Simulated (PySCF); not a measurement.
Job file and geometry (Å, from GFN2-xTB) of an NMR shielding run on SMILES Br[Si](C)(F)Br, CH3Br2FSi, GIAO PBE0/pcSseg-1 NMR shielding, non-relativistic, gas phase (PySCF 2.14.0, density-fitted response routines); density fitting, a coarse starting grid and PySCF grid level 2 are the driver's defaults:

```
$ OMP_NUM_THREADS=1 python probes_run.py task.json out

{"job": {"kind": "nmr", "xc": "PBE0", "basis": "pcSseg-1"}, "charge": 0, "multiplicity": 1}
C     -1.059581    -0.185802    -0.041638
Si     0.789052     0.111296     0.099057
F      1.313880    -0.349469     1.538482
Br     1.334376     2.236671    -0.065365
Br     1.962818    -1.058251    -1.349941
H     -1.292648    -1.239882     0.086733
H     -1.439584     0.123300    -1.011872
H     -1.599257     0.371549     0.719979
```

Task: What does the program print?

Result: 
```
coarse grid: 38976 points
cycle   1  E = -5576.2188808828  dE = -1.958e+00  |g| = 1.122e+00  |ddm| = 2.858e+00
cycle   2  E = -5576.1603871318  dE =  5.849e-02  |g| = 1.003e+00  |ddm| = 1.117e+00
cycle   3  E = -5576.2893685318  dE = -1.290e-01  |g| = 3.268e-01  |ddm| = 8.356e-01
cycle   4  E = -5576.3044809533  dE = -1.511e-02  |g| = 5.491e-02  |ddm| = 1.984e-01
cycle   5  E = -5576.3048725299  dE = -3.916e-04  |g| = 1.374e-02  |ddm| = 4.648e-02
cycle   6  E = -5576.3049193801  dE = -4.685e-05  |g| = 2.277e-03  |ddm| = 1.310e-02
cycle   7  E = -5576.3049201840  dE = -8.040e-07  |g| = 5.701e-04  |ddm| = 2.329e-03
final grid: 77008 points
cycle   8  E = -5576.3049186692  dE = -3.380e-08  |g| = 6.793e-04  |ddm| = 1.400e-03
cycle   9  E = -5576.3049186507  dE =  1.847e-08  |g| = 7.820e-04  |ddm| = 1.155e-03
cycle  10  E = -5576.3049187204  dE = -6.973e-08  |g| = 8.776e-05  |ddm| = 5.959e-04
cycle  11  E = -5576.3049187218  dE = -1.384e-09  |g| = 9.998e-06  |ddm| = 6.702e-05
cycle  12  E = -5576.3049187218  dE = -2.456e-11  |g| = 2.776e-06  |ddm| = 1.013e-05
converged SCF energy = -5576.3049187218

GIAO shielding tensors (ppm)
atom      isotropic    diamagn.    paramagn.     s11        s22        s33       span
  0 C      175.337     256.102     -80.765    162.994    167.158    195.860     32.866
  1 Si     310.836     874.524    -563.688    296.472    299.175    336.859     40.387
  2 F      277.003     468.009    -191.005    229.081    280.591    321.337     92.256
  3 Br    2385.416    3124.934    -739.518   2088.490   2237.426   2830.332    741.842
  4 Br    2384.933    3124.932    -739.999   2087.659   2236.346   2830.795    743.136
  5 H       30.708      30.176       0.532     25.852     28.331     37.940     12.088
  6 H       30.779      30.254       0.525     26.969     28.724     36.643      9.674
  7 H       30.707      30.176       0.530     25.858     28.324     37.938     12.080
```

Relativistic effects, spin–orbit coupling among them, are left out; they matter for Br and for the light atoms bonded to it.

Size and cost of the density-fitted run: 155 basis functions, 42 s wall time on 1 thread of an Arm Neoverse N1, shared host; peak memory 0.7 GiB.
